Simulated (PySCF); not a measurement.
Labels have come off several samples. The candidates:

A. `N#C/C=C\C1CC1`
B. `N#Cc1ncno1`
C. `InChI=1S/C6H7N/c7-5-1-2-6-3-4-6/h2H,1,3-4H2`

Spectrum 1. 1H NMR (400 MHz, computed): δ 8.79 (s, 1H). 13C{1H} NMR (computed): δ 163.5 (CH), 161.9 (C), 112.8 (C).

Spectrum 2. 1H NMR (400 MHz, computed): δ 5.92 (m, 1H), 5.28 (d, 1H), 2.31 (m, 1H), 1.13 (m, 2H), 0.58 (m, 2H). 13C{1H} NMR (computed): δ 169.4 (CH), 121.6 (C), 101.9 (CH), 19.7 (CH), 11.7 (CH2).

Spectrum 3. 1H NMR (400 MHz, computed): δ 6.13 (t, 1H), 3.14 (d, 2H), 1.26 (m, 2H), 1.16 (m, 2H). 13C{1H} NMR (computed): δ 135.6 (C), 121.9 (C), 117.4 (CH), 22.7 (CH2), 6.3 (CH2), 4.4 (CH2).

Method: shielding tensors at PBE0/pcSseg-1 (GIAO), GFN2-xTB structure, in PySCF 2.14 (non-relativistic Hamiltonian, one averaged value for each set of equivalent atoms, single conformer, in vacuum).

Chemical shifts δ = σref − σ; TMS for 1H (σ = 31.72 ppm), 13C (σ = 186.93 ppm), all at this level. Where no couplings were computed, multiplicities follow the n + 1 count of equivalent neighbours, and m marks all less simple cases (inequivalent or close neighbours, rings, F or P nearby). Shifts are as computed. Against solution values, carbons near 30 ppm lie about +3 ppm off and those near 130 ppm about +5 ppm (rms about the fit 2.1 ppm; single classes can miss by 10 ppm). Of 1328 compounds with measured shifts, 309 miss one by over three times the rms of a fit or turn the order of signals round; such compounds aren't used in these exercises. Signals without a measured value on file couldn't be tested in this way; 1H shifts scatter by 0.2 ppm about their fit, and single ones miss by 0.5 ppm.

Question: Which spectrum belongs to which compound?

Answer: 1–B, 2–A, 3–C.

- Spectrum 1 (B): 3 13C signals; δC 112.8 is a nitrile carbon; δH 8.79 is the hydrogen on an aromatic CH between two ring heteroatoms.
- Spectrum 2 (A): 5 13C signals; δC 121.6 is a nitrile carbon; δC 101.9 is an alkene CH.
- Spectrum 3 (C): 6 13C signals; δC 135.6 is a fully substituted alkene carbon; δC 121.9 is a nitrile carbon.

Time and hardware: 3 timed runs behind this (PBE0/pcSseg-1 NMR shielding; inputs of 8 to 14 atoms) took 9.8 to 21 s of wall time each, on one thread of various Arm Neoverse and Intel Xeon processors. The hosts were shared, so the times are rough.
